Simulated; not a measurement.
Results of a calculation; reference values are marked as such.
Sn36+, 14 electrons, occupied as [Ne] 3s2 3p2. Level of theory: Dirac Kohn-Sham, PBE, spin-unpolarised, spherical densities, point nucleus; open shells are shared between the two j in proportion to 2j + 1 (a radial shooting solver on a logarithmic mesh with Libxc functionals).

Normalised radial functions P(r) = r R(r) (large component), r in bohr:

r	2s1/2
0.002982	0.7022
0.003336	0.7645
0.003701	0.8256
0.00414	0.8945
0.00463	0.9662
0.005138	1.0347
0.005747	1.1097
0.006428	1.1848
0.007132	1.2534
0.007978	1.3242
0.008852	1.3852
0.009901	1.4431
0.01107	1.4899
0.01229	1.5200
0.01374	1.5342
0.01525	1.5263
0.01706	1.4906
0.01908	1.4214
0.02117	1.3228
0.02368	1.1750
0.02649	0.9803
0.02939	0.7552
0.03287	0.4644
0.03648	0.1511
0.0408	-0.2282
0.04563	-0.6421
0.05063	-1.0462
0.05664	-1.4862
0.06335	-1.9106
0.07029	-2.2698
0.07862	-2.5957
0.08724	-2.8211
0.09758	-2.9623
0.1091	-2.9853
0.1211	-2.8979
0.1355	-2.6940
0.1503	-2.4189
0.1681	-2.0575
0.188	-1.6627
0.2086	-1.2981
0.2334	-0.9381
0.261	-0.6343
0.2896	-0.4129
0.324	-0.2404
0.3595	-0.1342
0.4021	-0.0651
0.4497	-0.0282
0.499	-0.0117
0.5582	-0.0039
0.6243	-0.0011
0.6927	-0.0003
0.7748	-0.0001
0.8597	0.0000
0.9616	0.0000

2s1/2: eigenvalue -6394.1 eV, 1 radial node at r = 0.0382 bohr, <r> = 0.123 bohr, 90 % of the charge inside 0.190 bohr.

The calculation behind this needed 0.06 s (wall time) on one thread (processor not recorded).
